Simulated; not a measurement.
The numbers below are computed, except where a source is named.
Ionisation of neutral rutherfordium, [Rn] 5f14 6d2 7s2, to [Rn] 5f14 6d1 7s2 as the strength of local exchange is varied. Level of theory: scalar-relativistic Kohn-Sham, Slater X-alpha exchange (alpha = 2/3 is LDA exchange), no correlation, spin-polarised, spherical densities, point nucleus; open shells are filled with parallel spins first (spin-orbit coupling, left out, can overturn this in heavy ions) (a radial shooting solver on a logarithmic mesh with Libxc functionals).

alpha  E(Rf) (hartree)  exchange (hartree)  IE (eV)  -e of the level emptied (eV)  <r> of it (bohr)
0.606      -38443.1345           -511.7780    4.615                    1.420 (6d)             2.994
0.614      -38449.9648           -518.6327    4.685                    1.472 (6d)             2.977
0.646      -38477.2986           -546.0771    4.968                    1.688 (6d)             2.913
0.667      -38495.2478           -564.1096    5.158                    1.837 (6d)             2.873
0.77       -38583.4136           -652.8085    6.141                    2.631 (6d)             2.706

NIST Atomic Spectra Database: 6.02 +/- 0.04 eV (theoretical). The Delta-SCF value meets it near alpha = 0.76. Open shells are spherical and high-spin; term and fine-structure splittings are not resolved. Spin-orbit splitting is averaged out at the scalar-relativistic level.

Run times: 10 timed runs behind this needed 0.52 to 0.58 s of wall time each (median 0.55 s), on one thread (processor not recorded).
